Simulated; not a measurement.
Problem. All-electron atom: At in [Hg] 6p5 (the NIST ground configuration). Method: scalar-relativistic Kohn-Sham, BLYP, spin-polarised, spherical densities, finite nucleus; open shells are filled with parallel spins first (spin-orbit coupling, left out, can overturn this in heavy ions); Fermi nuclear charge, rms radius 5.5391 fm; computed with a radial shooting solver on a logarithmic mesh with Libxc functionals. Some entries of the table are withheld. Estimate them.

| orbital | occ. | eigenvalue (eV) | <r> (bohr) | <r^2> (bohr^2) |
|---|---|---|---|---|
| 1s up | 1 | -95865.55 | 0.01529 | 0.0003253 |
| 1s down | 1 | -95865.53 | 0.01529 | 0.0003253 |
| 2s up | 1 | -17381.28 | 0.06431 | 0.004911 |
| 2s down | 1 | -17381.27 | 0.06431 | 0.004911 |
| 2p up | 3 | -14789.82 | 0.05882 | 0.004236 |
| 2p down | 3 | -14789.81 | 0.05882 | 0.004236 |
| 3s up | 1 | -4240.614 | 0.1659 | 0.03151 |
| 3s down | 1 | -4240.603 | 0.1659 | 0.03151 |
| 3p up | 3 | -3505.027 | 0.1685 | 0.03293 |
| 3p down | 3 | -3505.015 | 0.1685 | 0.03293 |
| 3d up | 5 | -2787.212 | 0.1528 | 0.02731 |
| 3d down | 5 | -2787.201 | 0.1528 | 0.02731 |
| 4s up | 1 | -998.2755 | 0.3633 | 0.1489 |
| 4s down | 1 | -998.2571 | 0.3633 | 0.1489 |
| 4p up | 3 | -757.2667 | 0.3885 | 0.1714 |
| 4p down | 3 | -757.2474 | 0.3885 | 0.1714 |
| 4d up | 5 | -488.4090 | 0.4064 | 0.1904 |
| 4d down | 5 | -488.3874 | 0.4064 | 0.1904 |
| 4f up | 7 | -194.2569 | 0.4178 | 0.2072 |
| 4f down | 7 | -194.2329 | 0.4178 | 0.2072 |
| 5s up | 1 | -186.1744 | 0.7885 | 0.6957 |
| 5s down | 1 | -186.1231 | 0.7885 | 0.6957 |
| 5p up | 3 | -116.6051 | 0.8950 | 0.9013 |
| 5p down | 3 | -116.5553 | 0.8948 | 0.9009 |
| 5d up | 5 | -39.4317 | 1.124 | 1.453 |
| 5d down | 5 | -39.3289 | 1.122 | 1.446 |
| 6s up | 1 | (1) | 1.953 | 4.302 |
| 6s down | 1 | (2) | 1.950 | 4.289 |
| 6p up | 3 | -6.7339 | 2.634 | 7.990 |
| 6p down | 2 | -6.2463 | 2.661 | 8.183 |

Solution. 
(1) 6s up eigenvalue (eV): -19.4346
(2) 6s down eigenvalue (eV): -18.9757

Cost: the run behind this took 0.32 s (wall time) on one thread (processor not recorded).
